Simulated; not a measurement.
Kinetic energies: the exact non-interacting value of the Kohn-Sham orbitals and orbital-free approximations, as 100 (|E| - |E exact|)/|E exact|, negative where the magnitude is too small. Species: Ac88+ 1s1; Ga2+ [Ar] 3d10 4s1; Cu [Ar] 3d10 4s1; Ac+ [Rn] 7s2; Xe [Xe]. All-electron calculation, non-relativistic Kohn-Sham, PBE, spin-polarised, spherical densities, point nucleus. Program: a radial shooting solver on a logarithmic mesh with Libxc functionals. Every spin shell is full or empty, so the densities are truly spherical. Functionals are evaluated on that one density, not self-consistently.

functional         Ac88+     Ga2+       Cu      Ac+       Xe
exact (hartree)  3959.92  1922.35  1639.11  23720.9  7231.63
Thomas-Fermi       -8.22    -6.26    -6.45    -4.45    -5.19
von Weizsacker     0.00   -51.16   -50.06   -65.85   -59.48
TF + vW           +91.78   +42.57   +43.48   +29.71   +35.33
TF + vW/9          +2.89    -0.84    -0.91    -0.65    -0.68
LC94               +2.37    -0.08    -0.14    +0.04    +0.06
APBEK              +2.21    +0.01    -0.05    +0.06    +0.10
revAPBEK           +3.11    +0.25    +0.20    +0.19    +0.27
Pearson            -2.21    -1.25    -1.34    -0.79    -0.91
LKT               +62.81   +23.09   +23.64   +15.30   +18.61
PG1               +55.51   +18.29   +18.73   +11.91   +14.60
DePristo-Kress     +3.10    -0.17    -0.22    -0.19    -0.12
Ernzerhof          +6.87    -0.45    -0.51    -0.45    -0.42

Timing: 5 timed runs behind this took 0.04 to 0.3 s of wall time each (median 0.19 s), on one thread (processor not recorded).
